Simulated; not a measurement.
Program: an electronic-structure code.

input.yaml

```yaml
crystal:
  periodic: [false, false, false]
  atoms:
    - { symbol: Ge, position_ang: [-0.036246, -0.085496, 0.033245] }
    - { symbol: Cl, position_ang: [0.356528, -0.112094, 2.127262] }
    - { symbol: F, position_ang: [1.36929, 0.237476, -0.853731] }
    - { symbol: F, position_ang: [-0.963027, 1.446819, -0.172363] }
    - { symbol: C, position_ang: [-0.876464, -1.658013, -0.680502] }
    - { symbol: H, position_ang: [-1.769658, -1.811697, -0.035921] }
    - { symbol: H, position_ang: [-1.119208, -1.478736, -1.696052] }
    - { symbol: H, position_ang: [-0.098972, -2.456142, -0.745543] }
basis:
  gaussian: { orbitals: def2-SVP }
hamiltonian:
  xc: r2scanh
md:
  timestep: 0.5
  n_steps: 25
  ensemble: nvt_langevin
  temperature: 30000.0
  initial_velocities: maxwell_boltzmann
  seed: 710289
  friction: 0.05
```

Run as:

```bash
$ dft run input.yaml --threads 4 --pin off --max-ram 5120MiB --backend cpu --events-out ev --progress --plain --runs-dir out
```

Task: What happens when this is run, and what is wrong with the input?

Result: The starting temperature is far beyond what bonds survive. The program accepted the input, but its numbers aren't properties of this system. The calculation hadn't finished when its time ran out.

```
md step     0: t =     0.00 fs  T = 26250.0 K  F+E_penalty+E_count = -75543.44212838 eV  E_kin = 27.144600 eV  (27 SCF iters)
md step     1: t =     0.50 fs  T = 29328.3 K  F+E_penalty+E_count = -75542.89536901 eV  E_kin = 30.327811 eV  (28 SCF iters)
md step     2: t =     1.00 fs  T = 28711.1 K  F+E_penalty+E_count = -75541.71755931 eV  E_kin = 29.689538 eV  (28 SCF iters)
md step     3: t =     1.50 fs  T = 26942.8 K  F+E_penalty+E_count = -75540.23191356 eV  E_kin = 27.861024 eV  (30 SCF iters)
md step     4: t =     2.00 fs  T = 29900.6 K  F+E_penalty+E_count = -75538.44555286 eV  E_kin = 30.919588 eV  (30 SCF iters)
md step     5: t =     2.50 fs  T = 26025.1 K  F+E_penalty+E_count = -75536.57377405 eV  E_kin = 26.912033 eV  (32 SCF iters)
md step     6: t =     3.00 fs  T = 31813.7 K  F+E_penalty+E_count = -75534.58497381 eV  E_kin = 32.897918 eV  (31 SCF iters)
md step     7: t =     3.50 fs  T = 31000.3 K  F+E_penalty+E_count = -75532.41881778 eV  E_kin = 32.056792 eV  (33 SCF iters)
md step     8: t =     4.00 fs  T = 30783.0 K  F+E_penalty+E_count = -75530.38803888 eV  E_kin = 31.832033 eV  (33 SCF iters)
md step     9: t =     4.50 fs  T = 31001.3 K  F+E_penalty+E_count = -75528.57501418 eV  E_kin = 32.057795 eV  (33 SCF iters)
md step    10: t =     5.00 fs  T = 28465.0 K  F+E_penalty+E_count = -75526.88877838 eV  E_kin = 29.435125 eV  (35 SCF iters)
md step    11: t =     5.50 fs  T = 26067.4 K  F+E_penalty+E_count = -75525.38707466 eV  E_kin = 26.955760 eV  (36 SCF iters)
md step    12: t =     6.00 fs  T = 24057.3 K  F+E_penalty+E_count = -75524.17019307 eV  E_kin = 24.877155 eV  (38 SCF iters)
md step    13: t =     6.50 fs  T = 24234.7 K  F+E_penalty+E_count = -75523.16017740 eV  E_kin = 25.060665 eV  (39 SCF iters)
md step    14: t =     7.00 fs  T = 20923.8 K  F+E_penalty+E_count = -75522.41389118 eV  E_kin = 21.636874 eV  (41 SCF iters)
md step    15: t =     7.50 fs  T = 20000.4 K  F+E_penalty+E_count = -75521.95063171 eV  E_kin = 20.682036 eV  (42 SCF iters)
md step    16: t =     8.00 fs  T = 19273.6 K  F+E_penalty+E_count = -75521.67708256 eV  E_kin = 19.930452 eV  (184 SCF iters)
md step    17: t =     8.50 fs  T = 18924.0 K  F+E_penalty+E_count = -75521.54921770 eV  E_kin = 19.568894 eV  (104 SCF iters)
md step    18: t =     9.00 fs  T = 18597.6 K  F+E_penalty+E_count = -75521.53505372 eV  E_kin = 19.231390 eV  (102 SCF iters)
md step    19: t =     9.50 fs  T = 18996.6 K  F+E_penalty+E_count = -75521.66445505 eV  E_kin = 19.644033 eV  (155 SCF iters)
md step    20: t =    10.00 fs  T = 19476.2 K  F+E_penalty+E_count = -75521.90192954 eV  E_kin = 20.139936 eV  (125 SCF iters)
md step    21: t =    10.50 fs  T = 20487.5 K  F+E_penalty+E_count = -75522.20968682 eV  E_kin = 21.185691 eV  (47 SCF iters)
md step    22: t =    11.00 fs  T = 22506.2 K  F+E_penalty+E_count = -75522.56479167 eV  E_kin = 23.273216 eV  (47 SCF iters)
md step    23: t =    11.50 fs  T = 29435.3 K  F+E_penalty+E_count = -75522.89721527 eV  E_kin = 30.438442 eV  (47 SCF iters)
md step    24: t =    12.00 fs  T = 27704.1 K  F+E_penalty+E_count = -75523.12229576 eV  E_kin = 28.648272 eV  (49 SCF iters)
Error: SIGTERM received: run cancelled behind 287 evaluations of the mean field
```

Time and hardware: the r2SCANh/def2-SVP dynamics run behind this (8 atoms in its input) was stopped at its time limit after 90 s of wall time on 4 threads of Arm Neoverse V2, with a peak memory of 0.35 GiB. The host was shared, and the program was a development build.
